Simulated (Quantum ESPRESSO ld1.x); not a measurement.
All-electron atom: Po71+ in [Ne] 3s2 3p1.

Method: Dirac Kohn-Sham, BLYP, spin-unpolarised, spherical densities, point nucleus; open shells are shared between the two j in proportion to 2j + 1; computed with ld1.x of Quantum ESPRESSO 7.5.

Energy parts (hartree):
| part | energy |
|---|---|
| total | -15768.61 |
| kinetic | 19363.40 |
| electron-nucleus | -36170.23 |
| Hartree | 1219.40 |
| exchange-correlation | -181.18 |

Orbitals (lengths in bohr, moments of r in powers of bohr; <r^-3> diverges for s and p1/2):
\begin{tabular}{lrrrrr}
orbital & occ. & eigenvalue (hartree) & <r^2> & <r^-3> & small-component weight \\ \hline
1s1/2 & 2 & -3662.62 & 0.0003347 & - & 1.04e-01 \\
2s1/2 & 2 & -845.393 & 0.004882 & - & 2.45e-02 \\
2p1/2 & 2 & -824.695 & 0.003412 & - & 2.45e-02 \\
2p3/2 & 4 & -731.841 & 0.004521 & 26280 & 2.15e-02 \\
3s1/2 & 2 & -344.388 & 0.02760 & - & 9.73e-03 \\
3p1/2 & 0.333333 & -336.989 & 0.02447 & - & 9.64e-03 \\
3p3/2 & 0.666667 & -311.706 & 0.02891 & 7705 & 8.86e-03 \\
\end{tabular}

The highest occupied level is 3p3/2 at -8482.0 eV. Summed over all electrons, <r^2> = 0.1180 bohr^2, which gives a Langevin (diamagnetic) susceptibility term of -0.0934 x 10^-6 cm^3/mol. For comparison, the ionisation energy in NIST's Atomic Spectra Database is 9220 eV (theoretical). In exact Kohn-Sham theory the highest level is minus the ionisation energy; the functional's error, spin-orbit coupling or QED terms that a run lacks, the filling of open shells and the uncertainty of a tabulated value can all part the two. The density falls to 0.001 e/bohr^3 at r = 0.47 bohr.

Beside tabulated values, note that spin-unpolarised runs miss the spin-polarisation part of the exchange energy of open shells.

Timing: the run behind this took 1 s of wall time on one thread (processor not recorded).
